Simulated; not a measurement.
Cr3+, configuration [Ne] 3s2 3p5 3d4 (not the ground configuration).

All-electron calculation, non-relativistic Kohn-Sham, LDA (Slater exchange, VWN5 correlation), spin-polarised, spherical densities, point nucleus; open shells are filled with parallel spins first. Program: a radial shooting solver on a logarithmic mesh with Libxc functionals.

Energy parts (hartree):
part                       energy
total                 -1038.65395
kinetic                1037.37825
electron-nucleus      -2439.56065
Hartree                 408.79683
exchange-correlation    -45.26839

Orbitals (lengths in bohr, moments of r in powers of bohr; r(90%) holds 90 % of the orbital's charge):
| orbital | occ. | eigenvalue (hartree) | <r> | r(90%) | <r^4> | <r^2> |
|---|---|---|---|---|---|---|
| 1s up | 1 | -215.4955 | 0.06430 | 0.115 | 0.00007855 | 0.005546 |
| 1s down | 1 | -215.4781 | 0.06430 | 0.115 | 0.00007853 | 0.005545 |
| 2s up | 1 | -25.68957 | 0.2969 | 0.460 | 0.01895 | 0.1041 |
| 2s down | 1 | -25.59859 | 0.2963 | 0.459 | 0.01875 | 0.1036 |
| 2p up | 3 | -22.10513 | 0.2614 | 0.429 | 0.01444 | 0.08408 |
| 2p down | 3 | -22.02753 | 0.2607 | 0.428 | 0.01425 | 0.08360 |
| 3s up | 1 | -4.19219 | 0.8935 | 1.33 | 1.347 | 0.9187 |
| 3s down | 1 | -3.97108 | 0.9000 | 1.35 | 1.402 | 0.9335 |
| 3p up | 3 | -3.18056 | 0.9352 | 1.43 | 1.786 | 1.025 |
| 3p down | 2 | -2.96546 | 0.9463 | 1.45 | 1.906 | 1.052 |
| 3d up | 4 | -1.55642 | 1.075 | 1.78 | 4.358 | 1.433 |
| 3d down | 0 | -1.36021 | 1.126 | 1.89 | 5.588 | 1.592 |

The highest occupied level is 3d up at -42.352 eV. The electron density at the nucleus is 9278 e/bohr^3. The spin density at the nucleus is -0.862 e/bohr^3 (1s -0.380, 2s -1.507, 3s 1.025), a Fermi contact field of -45.2 T. The density falls to 0.001 e/bohr^3 at r = 2.80 bohr.

Time and hardware: the run behind this took 0.08 s of wall time on one thread (processor not recorded).
